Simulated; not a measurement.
```yaml
crystal:
  periodic: [false, false, false]
  atoms:
    - {symbol: Ge, position_ang: [0.420634, -1.665566, -0.810081]}
    - {symbol: Ge, position_ang: [0.635822, -0.845930, 1.577552]}
    - {symbol: Ge, position_ang: [-0.180359, 0.545152, -2.021889]}
    - {symbol: Ge, position_ang: [-1.590105, -0.140091, 0.188956]}
    - {symbol: Ge, position_ang: [0.114504, 1.672538, 1.268028]}
    - {symbol: C, position_ang: [0.599494, 0.433897, -0.202556]}
basis:
  gaussian: {orbitals: def2-TZVPD, initial_orbitals: start.molden}
total_charge: -1
magnetization: {spin_polarized: true, initial_magnetization: 1}
hamiltonian: {xc: pbe0, dispersion: d4}
scf: {omitted_lower_state_checks: [starts]}
output: {orbitals: {seedname: orbitals}}
```

The file start.molden holds the orbitals of an earlier run on this structure, at another level or in another basis.

```sh
$ dft run in.yaml --threads 4 --pin off --events-out ev --progress --plain --max-ram 4787MiB
```

Task: Does this run fit into the memory that it is given?

Result: No. It has 307 basis functions, and the program plans for 4.96 GiB where 4.67 GiB are given.

Cost: the PBE0-D4/def2-TZVPD single point behind this (6 atoms in its input) lasted 1.6 s of wall time on 4 threads of Intel Xeon 6975P-C. The host was shared with other jobs. The program was a development build.
